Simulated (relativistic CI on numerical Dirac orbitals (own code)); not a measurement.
Line list: Electric-dipole lines, Fm83+

Computed by Dirac-Coulomb-Breit CI, orbitals from a KLI potential per configuration, a model potential for QED, unscaled Slater integrals (own radial code, finite nucleus).

Configurations in the expansion (outside the closed core [Ne]): 3s2 3p5, 3s2 3p4 3d, 3s 3p6, 3s 3p5 3d, 3s 3p4 3d2, 3p6 3d, 3s2 3p3 3d 4p, 3s2 3p4 4s, 3s 3p4 3d 4s, 3s2 3p4 4p, 3p6 4s, 3s2 3p4 4d, 3s2 3p3 3d 4s, 3s2 3p2 3d2 4s, 3s 3p3 3d2 4s, 3s2 3p2 3d 4s2, 3s2 3p2 3d 4s 4p, 3s2 3p2 3d 4s 4d. Double excitations out of closed p, d and f shells are left out; levels of such configurations are missing from the list, as are those of other unlisted configurations, and high levels can miss mixing partners.

```
λ vac (Å)                   Lower                     Upper   A (s⁻¹)  log gf  S velocity/length
   6.1434  3s 3p5 3d 2F°_5/2 [34]   3s 3p4 3d2 2D_3/2 [157]  8.77e+13    0.30               0.87
   6.1602  3s 3p5 3d 2D°_3/2 [36]   3s 3p4 3d2 2D_3/2 [157]  6.19e+13    0.15               0.86
   6.1908     3s2 3p5 2P°_3/2 [1]    3s2 3p4 3d 2P_1/2 [21]  1.11e+14    0.11               0.95
   6.2382  3s 3p5 3d 2F°_7/2 [30]   3s 3p4 3d2 2F_7/2 [151]  5.38e+13    0.40               0.89
   6.2383  3s 3p5 3d 2F°_5/2 [34]   3s 3p4 3d2 2F_5/2 [154]  5.93e+13    0.32               0.91
   6.2519     3s2 3p5 2P°_3/2 [1]    3s2 3p4 3d 2P_3/2 [20]  4.66e+13    0.04               0.91
   6.2535  3s 3p5 3d 4D°_5/2 [29]   3s 3p4 3d2 4D_3/2 [149]  5.06e+13    0.07               0.91
   6.2640  3s 3p5 3d 4F°_9/2 [37]  3s 3p4 3d2 4G_11/2 [180]  3.04e+13    0.33               0.98
   6.2647   3s2 3p4 3d 2F_7/2 [7]    3s 3p5 3d 2D°_5/2 [49]  1.90e+13   -0.17               0.99
   6.2714     3s2 3p5 2P°_3/2 [1]    3s2 3p4 3d 2D_5/2 [19]  4.45e+13    0.20               0.95
   6.2772  3s 3p5 3d 4F°_9/2 [37]   3s 3p4 3d2 4F_9/2 [179]  4.06e+13    0.38               0.90
   6.2775  3s 3p5 3d 4F°_9/2 [37]   3s 3p4 3d2 4D_7/2 [178]  3.42e+13    0.21               0.92
   6.2819  3s 3p5 3d 4D°_7/2 [41]   3s 3p4 3d2 2G_9/2 [190]  3.07e+13    0.26               0.96
   6.3001    3s2 3p5 2P°_1/2 [13]   3s2 3p4 3d 2D_3/2 [128]  3.40e+13   -0.09               0.94
   6.3097   3s2 3p4 3d 2D_3/2 [2]    3s 3p5 3d 2P°_1/2 [33]  4.18e+13   -0.30               1.02
   6.3107   3s2 3p4 3d 2F_7/2 [7]    3s 3p5 3d 2F°_7/2 [47]  1.48e+13   -0.15               1.05
   6.3182   3s2 3p4 3d 4F_9/2 [8]    3s 3p5 3d 2F°_7/2 [47]  4.85e+13    0.37               0.99
   6.3205   3s2 3p4 3d 4D_5/2 [3]    3s 3p5 3d 2D°_3/2 [36]  4.13e+13    0.00               1.01
   6.3440   3s2 3p4 3d 2F_7/2 [5]    3s 3p5 3d 2F°_5/2 [34]  5.80e+13    0.32               0.99
   6.3471   3s2 3p4 3d 4P_1/2 [4]    3s 3p5 3d 2P°_1/2 [33]  3.61e+13   -0.36               1.04
   6.3983  3s2 3p4 3d 2D_5/2 [12]    3s 3p5 3d 2P°_3/2 [55]  5.55e+13    0.13               1.02
   6.4167  3s2 3p4 3d 2D_5/2 [10]    3s 3p5 3d 2D°_5/2 [49]  4.86e+13    0.26               1.06
   6.4212  3s2 3p4 3d 2G_7/2 [18]   3s 3p5 3d 2F°_5/2 [131]  5.25e+13    0.29               0.99
   6.4235  3s2 3p4 3d 2G_9/2 [25]   3s 3p5 3d 2F°_7/2 [139]  4.98e+13    0.39               0.99
   6.4303  3s2 3p4 3d 2D_5/2 [19]   3s 3p5 3d 2P°_3/2 [133]  5.65e+13    0.15               1.01
   6.4332   3s2 3p4 3d 2D_3/2 [6]    3s 3p5 3d 2D°_3/2 [36]  3.62e+13   -0.05               1.06
   6.4505   3s2 3p4 3d 2F_7/2 [7]    3s 3p5 3d 4D°_7/2 [41]  1.58e+13   -0.10               1.03
   6.4513   3s2 3p4 3d 2P_1/2 [9]    3s 3p5 3d 2D°_3/2 [45]  2.74e+13   -0.17               1.04
   6.4516   3s2 3p4 3d 2D_3/2 [6]    3s 3p5 3d 2F°_5/2 [34]  2.06e+13   -0.11               1.09
   6.4530  3s2 3p4 3d 4D_7/2 [22]   3s 3p5 3d 4P°_5/2 [136]  4.43e+13    0.22               1.01
   6.4582   3s2 3p4 3d 4F_9/2 [8]    3s 3p5 3d 4D°_7/2 [41]  1.07e+13   -0.27               0.98
   6.4699   3s2 3p4 3d 2F_7/2 [7]    3s 3p5 3d 2D°_5/2 [39]  3.11e+13    0.07               1.02
   6.4714   3s2 3p4 3d 2D_3/2 [2]    3s 3p5 3d 4D°_5/2 [29]  9.99e+12   -0.42               1.07
   6.4851  3s2 3p4 3d 4F_3/2 [16]   3s 3p5 3d 4F°_3/2 [129]  2.87e+13   -0.14               1.06
   6.4999   3s2 3p4 3d 2D_3/2 [2]    3s 3p5 3d 4P°_3/2 [27]  1.40e+13   -0.45               1.03
   6.5064   3s2 3p4 3d 4D_5/2 [3]    3s 3p5 3d 4D°_5/2 [29]  2.60e+13    0.00               1.04
   6.5122   3s2 3p4 3d 2F_7/2 [5]    3s 3p5 3d 2F°_7/2 [30]  3.13e+13    0.20               1.06
   6.5253  3s2 3p4 3d 2D_5/2 [12]    3s 3p5 3d 2F°_7/2 [47]  1.71e+13   -0.06               1.09
   6.5351   3s2 3p4 3d 4D_5/2 [3]    3s 3p5 3d 4P°_3/2 [27]  1.28e+13   -0.49               1.03
   6.5507   3s2 3p4 3d 2F_7/2 [7]    3s 3p5 3d 4F°_9/2 [37]  6.79e+12   -0.36               1.06
   6.5569   3s2 3p4 3d 2D_3/2 [2]    3s 3p5 3d 4P°_1/2 [23]  2.23e+13   -0.54               1.05
   6.5587   3s2 3p4 3d 4F_9/2 [8]    3s 3p5 3d 4F°_9/2 [37]  2.94e+13    0.28               1.07
   16.972    3s2 3p5 2P°_1/2 [13]    3s2 3p4 3d 2D_3/2 [32]  4.02e+12   -0.16               0.84
   17.007     3s2 3p5 2P°_3/2 [1]    3s2 3p4 3d 2D_5/2 [12]  3.69e+12   -0.02               0.89
   17.163     3s2 3p5 2P°_3/2 [1]    3s2 3p4 3d 2P_3/2 [11]  2.76e+12   -0.31               0.76
```

Terms are leading LS components. Brackets give the number of a level in order of energy, since labels repeat. The list gives strong lines, with weight on those to low levels, among the lowest 200 of 2246 levels, so that lines to higher ones, which can be the strongest, are missing. Levels whose partners in the same complex of configurations lie outside the list can be far off, and so can their lines. Rates are taken at the computed energies, electric ones in the length gauge. A velocity-to-length ratio far from 1 marks an uncertain rate.

At this charge energies of transitions that change n are usually good to better than 1 %, and those within a shell (Δn = 0) to a few per cent.

LS names give the leading component of a level, which can be under half, so a name can repeat, a term be missing and a line seem to break the LS rules.

Run time: the calculation behind this took 0.87 s (wall time) on one thread of Intel Xeon 6975P-C (Granite Rapids). The host was shared with other jobs.
